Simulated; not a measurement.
Reactions of `C[O][SnH2][CH]=N`.

Program: an electronic-structure code. Geometries: PBE0-D4/def2-TZVP. ΔE: electronic, gas phase. CCSD(T)/CBS is the MP2 limit (def2-TZVPP, def2-QZVPP) plus CCSD(T) − MP2 in def2-TZVPP, frozen cores. This one scheme is used for every species. Functionals use def2-TZVPP. def2 core potentials past Kr. For Br, Se, Sn outer-core shells are correlated without core-valence functions, which leaves a few kJ/mol of doubt a bond. Scalar relativity is left out up to krypton. Each species was taken in one conformer, which may not be the lowest.

| reaction | PBE0-D4 (kJ/mol) | ωB97X-V (kJ/mol) | B2PLYP (kJ/mol) | CCSD(T)/CBS(def2) (kJ/mol) |
| --- | --- | --- | --- | --- |
| `C[O][SnH2][CH]=N` + `NC[SiH3]` → `C[O][SnH2][NH2]` + `N=CC[SiH3]` | -92 | -94 | -94 | -96 |
| `C[O][SnH2][CH]=N` + `[Br][SnH3]` → `C[O][SnH2][Br]` + `N=[CH][SnH3]` | 2 | 0 | 1 | 1 |
| `C[O][SnH2][CH]=N` + `OCS` → `N=CSCO` + `C[O][SnH3]` | -31 | -26 | -25 | -18 |
| `C[O][SnH2][CH]=N` + `[SiH3][SeH]` → `C[O][SnH2][SeH]` + `N=C[SiH3]` | -30 | -31 | -32 | -32 |
| `C[O][SnH2][CH]=N` + `N=CF` → `N=CN=CF` + `C[O][SnH3]` | -5 | -3 | -1 | 8 |
| `C[O][SnH2][CH]=N` + CH₃SH → `C[O][SnH2][SH]` + `CC=N` | -121 | -118 | -118 | -118 |
| `C[O][SnH2][CH]=N` + H–F → `C[O][SnH2][F]` + `C=N` | -78 | -93 | -91 | -81 |
| `C[O][SnH2][CH]=N` + `C/N=C(/O)F` → `C[O][SnH2][F]` + `CN=C(O)C=N` | -107 | -113 | -117 | -122 |
| `C[O][SnH2][CH]=N` + `CS[SiH3]` → `N=[CH][SnH3]` + `COCS[SiH3]` | 76 | 79 | 87 | 91 |
| `C[O][SnH2][CH]=N` + NH₃ → `C[O][SnH2][NH2]` + `C=N` | -14 | -22 | -20 | -20 |

Largest T1 diagnostic: 0.014, for `N=CN=CF`.

Wall times of runs on species here (2 to 13 atoms): PBE0-D4/def2-TZVPP single point (26 runs), 0.15 to 8 s each; PBE0-D4/def2-TZVP vibrational analysis (23 runs), 1.2 s to 7.6 min each. They ran on 2 to 4 threads of various AMD EPYC, Arm Neoverse and Intel Xeon processors (where recorded). Some hosts were shared, and the program was a development build.
